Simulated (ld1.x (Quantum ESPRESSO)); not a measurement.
# Cutoff test, Ga, PAW

gallium, PAW, made with ld1.x (Quantum ESPRESSO) 7.5 (PBE, scalar-relativistic). Core [Ne] 3s2, reference 3p6 3d10 4s2 4p1. Waves: 4s (bound): rcut 1.15, rcutus 1.60 bohr; 4s channel at -0.25 Ry: rcut 1.15, rcutus 1.60 bohr; 3p (bound): rcut 1.25, rcutus 1.45 bohr; 4p (bound): rcut 1.25, rcutus 1.45 bohr; 3d (bound): rcut 0.70, rcutus 0.90 bohr; 3d channel at 1 Ry: rcut 0.70, rcutus 0.90 bohr; 4f channel at 0.15 Ry: rcut 0.95, rcutus 1.30 bohr; 4f channel at 1.75 Ry: rcut 0.95, rcutus 1.30 bohr. Local part: all-electron potential smoothed inside 1.45 bohr (lloc = -1). Core correction: a·sin(br)/r model core, default radius (core density twice the valence density). Augmentation charge: PSQ, inside the norm-conserving radii.

The pseudo-atom Hamiltonian at the reference potential is diagonalised in spherical Bessel functions j_l(qr) that vanish at 20 bohr, with q² up to the cutoff. All-electron valence levels (Ry): 4s -0.6577, 3p -7.2660, 4p -0.1896, 3d -1.4078.

Task: How do the lowest levels (Ry) of each channel move with the cutoff, and are there ghosts?

Result:

```json
{"cutoff (Ry)": "8", "s #1": "-0.6543", "s #2": "-0.0283", "p #1": "-1.2408", "p #2": "-0.0371", "p #3": "0.0598", "d #1": "0.0466", "d #2": "0.1289", "f #1": "0.1018", "Σ f·Δε (mRy)": "50855.4"}
{"cutoff (Ry)": "18", "s #1": "-1.1414", "s #2": "-0.6573", "p #1": "-6.5299", "p #2": "-0.1804", "p #3": "0.0252", "d #1": "0.0458", "d #2": "0.1250", "f #1": "0.1018", "Σ f·Δε (mRy)": "18963.5"}
{"cutoff (Ry)": "35", "s #1": "-2.2726", "s #2": "-0.6577", "p #1": "-7.2617", "p #2": "-0.1895", "p #3": "0.0241", "d #1": "0.0414", "d #2": "0.1050", "f #1": "0.1018", "Σ f·Δε (mRy)": "14518.9"}
{"cutoff (Ry)": "55", "s #1": "-2.3058", "s #2": "-0.6577", "p #1": "-7.2653", "p #2": "-0.1896", "p #3": "0.0241", "d #1": "-0.5039", "d #2": "0.0495", "f #1": "0.1018", "Σ f·Δε (mRy)": "9044.4"}
{"cutoff (Ry)": "90", "s #1": "-2.3074", "s #2": "-0.6577", "p #1": "-7.2660", "p #2": "-0.1896", "p #3": "0.0241", "d #1": "-1.3087", "d #2": "0.0482", "f #1": "0.1018", "Σ f·Δε (mRy)": "992.7"}
{"cutoff (Ry)": "140", "s #1": "-2.3075", "s #2": "-0.6577", "p #1": "-7.2660", "p #2": "-0.1896", "p #3": "0.0241", "d #1": "-1.4060", "d #2": "0.0481", "f #1": "0.1018", "Σ f·Δε (mRy)": "19.1"}
{"cutoff (Ry)": "230", "s #1": "-2.3076", "s #2": "-0.6577", "p #1": "-7.2660", "p #2": "-0.1896", "p #3": "0.0241", "d #1": "-1.4077", "d #2": "0.0481", "f #1": "0.1018", "Σ f·Δε (mRy)": "1.8"}
{"cutoff (Ry)": "400", "s #1": "-2.3076", "s #2": "-0.6577", "p #1": "-7.2660", "p #2": "-0.1896", "p #3": "0.0241", "d #1": "-1.4079", "d #2": "0.0481", "f #1": "0.1018", "Σ f·Δε (mRy)": "0.0"}
```

Result: ghost state, extra bound levels that the all-electron valence spectrum of the same l lacks: s at -31.4 eV (a true bound ghost makes a file unfit for plane-wave use); 10 mRy is reached at 200 Ry and 1 mRy at 300 Ry.

The run behind this needed 2.1 s (wall time) on one thread (processor not recorded).
